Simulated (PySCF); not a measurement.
C2H8FNOSi. Atoms are numbered in the order given.

```xyz
14

Si     0.5506    -0.5965     0.2847
O      1.0719    -1.3423    -1.0910
F      1.6756     0.3968     0.9080
N     -0.7901     0.4166    -0.0604
C     -1.0756     1.6152     0.6899
C     -1.8472    -0.0139    -0.9416
H      0.3782    -1.6936     1.2626
H      1.1952    -0.7722    -1.8568
H     -1.2793     2.4662     0.0132
H     -1.9589     1.4997     1.3482
H     -0.2144     1.8888     1.3147
H     -1.5446    -0.9163    -1.4936
H     -2.7840    -0.2467    -0.3982
H     -2.0879     0.7674    -1.6874
```

The structure is a stationary point at PBE0-D3(BJ)/def2-SVP. One conformer was computed; it need not be the lowest.

These are PySCF with PBE/def2-TZVP values and carry that method's errors.

ESP charges are fitted to the potential on shells at 1.4 to 2.0 van der Waals radii. Atomic charges (e):

```
atom    IAO  ESP fit  Mulliken  Löwdin  meta-Löwdin
----  -----  -------  --------  ------  -----------
Si1    1.41     0.63      0.54   -0.08         1.25
O2    -0.77    -0.61     -0.48   -0.09        -0.72
F3    -0.53    -0.28     -0.29    0.01        -0.49
N4    -0.51    -0.02     -0.13    0.00        -0.42
C5    -0.32    -0.50     -0.31   -0.34        -0.25
C6    -0.32    -0.45     -0.32   -0.34        -0.25
H7    -0.17    -0.07     -0.06   -0.04        -0.14
H8     0.37     0.40      0.31    0.18         0.35
H9     0.13     0.16      0.11    0.11         0.11
H10    0.12     0.15      0.11    0.11         0.10
H11    0.16     0.17      0.14    0.13         0.13
H12    0.15     0.14      0.13    0.12         0.12
H13    0.13     0.15      0.11    0.11         0.10
H14    0.13     0.14      0.12    0.11         0.11
```

Question: Give the Mayer and Wiberg (Löwdin basis) orders of the bonds. (The exact figures need the calculation; the answer reports its results.)

Answer: 
```tsv
bond	Mayer	Wiberg
Si1–O2	1.25	1.70
Si1–F3	1.12	1.69
Si1–N4	1.19	1.32
N4–C5	0.98	1.35
N4–C6	0.98	1.35
Si1–H7	0.93	0.90
O2–H8	0.88	1.01
C5–H9	0.96	0.91
C5–H10	0.96	0.92
C5–H11	0.96	0.90
C6–H12	0.96	0.90
C6–H13	0.96	0.92
C6–H14	0.96	0.91
```
